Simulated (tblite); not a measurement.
C3HF2N2O2 (doublet state).
Z-matrix (Å and degrees, GFN2-xTB geometry), rows numbered from 1:
```
F 
C   1  1.3296
F   2  1.3399  1  107.27
O   2  1.3838  1  107.43  3  -118.01
C   4  1.3222  2  116.12  1  -153.49
N   5  1.3023  4  127.86  2     4.84
C   6  1.3407  5  100.77  4   179.03
N   7  1.2782  6  116.75  5    -0.01
O   5  1.3285  4  118.07  2  -176.21
H   2  1.1034  1  110.31  3   118.36
```

Computed with GFN2-xTB (tblite): harmonic, unscaled wavenumbers at the GFN2-xTB geometry, gas phase. The method is semi-empirical: single wavenumbers can be off by several per cent or more. One conformer, not necessarily the lowest. Open shells enter through the occupations alone, without spin polarisation, and single modes of such species can be off by tens of per cent.

Harmonic wavenumbers (cm⁻¹): 29.2, 72.5, 151.7, 285.1, 344.4, 423.5, 512.1, 569.5, 603.2, 693.4, 769.5, 841.6, 909.4, 1043.9, 1049.8, 1066.5, 1107.5, 1247.1, 1258.1, 1266.9, 1315.4, 1493.2, 1583.5, 2898.4.

A = 5195, B = 979.9, C = 914.4 MHz; mass 135.001 u (most abundant isotopes); point group C1, symmetry number 1; spin multiplicity 2.

**Question.** Zero-point energy?

**Answer.** Half the sum of the wavenumbers: 10768 cm⁻¹ = 128.81 kJ/mol.

**Question.** Give the ideal-gas entropy at 298.15 K and 1 bar in the rigid-rotor, harmonic-oscillator model (classical rotation).

**Answer.** Translation 170.03, rotation 119.77, vibration 79.74, spin (R ln 2) 5.76: S = 375.3 J/(mol K).

**Question.** And Cp and H(298.15 K) − H(0)?

**Answer.** Cp = 110.85 J/(mol K), of which vibrations give 77.60 (their classical limit is 24 R = 199.5); H(298.15 K) − H(0) = 21.60 kJ/mol without the zero-point energy, 11.68 from vibrations.

**Question.** How do the functions run with temperature in this model?

**Answer.** 
| T (K) | S (J/(mol K)) | Cp (J/(mol K)) | H − H(0) (kJ/mol) | G − H(0) (kJ/mol) | ln q(vib) |
| --- | --- | --- | --- | --- | --- |
| 150 | 314.2 | 71.8 | 8.09 | -39.04 | 2.51 |
| 250 | 356.9 | 98.1 | 16.56 | -72.67 | 4.12 |
| 400 | 411.4 | 135.5 | 34.18 | -130.40 | 6.48 |
| 600 | 473.5 | 170.0 | 65.02 | -219.07 | 9.57 |
| 900 | 548.2 | 196.9 | 120.57 | -372.81 | 13.85 |

q(vib) and H(0) count from the zero-point level.

**Question.** What must be added to the electronic energy to get the Gibbs energy at 298.15 K and 1 bar?

**Answer.** ZPE + [H(298.15 K) − H(0)] − T·S = 128.81 + 21.60 − 111.90 = 38.51 kJ/mol.

**Question.** Blend soft modes into free rotors: weight 1/[1 + (100 cm⁻¹/ν̃)⁴] for the oscillator and the rest for a rotor with moment μB/(μ + B), μ = h/(8π²ν), B = 10⁻⁴⁴ kg m². What vibrational entropy results?

**Answer.** 69.17 J/(mol K) in place of 79.74, which changes −T·S at 298.15 K by +3.15 kJ/mol.

**Question.** Which modes carry the vibrational entropy at 298.15 K?

**Answer.** 29.2 cm⁻¹: 24.61; 72.5 cm⁻¹: 17.09; 151.7 cm⁻¹: 11.09; 285.1 cm⁻¹: 6.29; 344.4 cm⁻¹: 4.99; 423.5 cm⁻¹: 3.68 J/(mol K); the other 18 give 11.99 together.

Hindered rotation and anharmonicity are outside this model. Other conformers, if any are populated, would add a mixing term that is left out. The structure is chiral; the term R ln 2 for an equal mix with its mirror image is left out.

Run time: the GFN2-xTB harmonic vibrations run behind this (10 atoms in its input) took 0.15 s of wall time on one thread of AMD EPYC 9R45. The host was shared, so the time is rough.
